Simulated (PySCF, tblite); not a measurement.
Isomers of C5H9Cl2FSi. Computed with GFN2-xTB (tblite): harmonic, unscaled wavenumbers at the GFN2-xTB geometry, gas phase. This tight-binding method is rough: wavenumbers can miss measured ones by several per cent, in bad cases by 10 to 20. Modes of hydrogen on silicon can be 10 to 20 % off. One conformer each.

Electronic energies: PBE0/pcSseg-1 single points on the GFN2-xTB geometries (PySCF, gas phase).

```csv
SMILES,"electronic energy, lowest = 0 (kJ/mol)"
FC[C@@H](Cl)[C@H](Cl)[C@@H]1C[SiH2]1,27.8
C=C(C)[SiH2][C@H](F)C(Cl)Cl,10.9
C=C[SiH2][C@@H](CF)C(Cl)Cl,0.0
```

Q: How do GFN2-xTB zero-point energies change the relative energies?

A: 
| SMILES | ZPE (kJ/mol) | of it from modes above 1550 cm⁻¹ | electronic (kJ/mol) | with ZPE, lowest = 0 (kJ/mol) | lowest mode (cm⁻¹) | rings |
| --- | --- | --- | --- | --- | --- | --- |
| C=C[SiH2][C@@H](CF)C(Cl)Cl | 325.1 | 163.1 | 0.0 | 0.0 | 34 | 0 |
| C=C(C)[SiH2][C@H](F)C(Cl)Cl | 324.3 | 163.9 | 10.9 | 10.1 | 29 | 0 |
| FC[C@@H](Cl)[C@H](Cl)[C@@H]1C[SiH2]1 | 329.7 | 153.9 | 27.8 | 32.4 | 50 | 1 |

The zero-point energies span 5.4 kJ/mol, from `C=C(C)[SiH2][C@H](F)C(Cl)Cl` to `FC[C@@H](Cl)[C@H](Cl)[C@@H]1C[SiH2]1`. The order is unchanged.

Q: And how do the electronic energies of GFN2-xTB itself compare?

A: `C=C[SiH2][C@@H](CF)C(Cl)Cl` 0.3; `C=C(C)[SiH2][C@H](F)C(Cl)Cl` 0.0; `FC[C@@H](Cl)[C@H](Cl)[C@@H]1C[SiH2]1` 6.6 kJ/mol, lowest = 0. Against the energies above, taken from the same isomer `C=C[SiH2][C@@H](CF)C(Cl)Cl`, the largest difference is 21.5 kJ/mol.

Q: What do entropy and thermal enthalpy add at 298.15 K and 1 bar (rigid rotor, harmonic oscillator, one conformer each)?

A: 
```json
{"SMILES": "C=C[SiH2][C@@H](CF)C(Cl)Cl", "point group": "C1", "symmetry number": "1", "S (J/(mol K))": "472.2", "H − H(0) (kJ/mol)": "34.37", "ZPE + H − H(0) − TS (kJ/mol)": "218.7"}
{"SMILES": "C=C(C)[SiH2][C@H](F)C(Cl)Cl", "point group": "C1", "symmetry number": "1", "S (J/(mol K))": "472.5", "H − H(0) (kJ/mol)": "34.77", "ZPE + H − H(0) − TS (kJ/mol)": "218.2"}
{"SMILES": "FC[C@@H](Cl)[C@H](Cl)[C@@H]1C[SiH2]1", "point group": "C1", "symmetry number": "1", "S (J/(mol K))": "447.0", "H − H(0) (kJ/mol)": "32.02", "ZPE + H − H(0) − TS (kJ/mol)": "228.5"}
```

Wall time of the runs with 18 atoms in the input: PBE0/pcSseg-1 NMR shielding in PySCF (3 runs), 44 to 79 s each. They ran on one thread of various Arm Neoverse processors. Each time covers all that its run computed. The hosts were shared, so the times are rough.
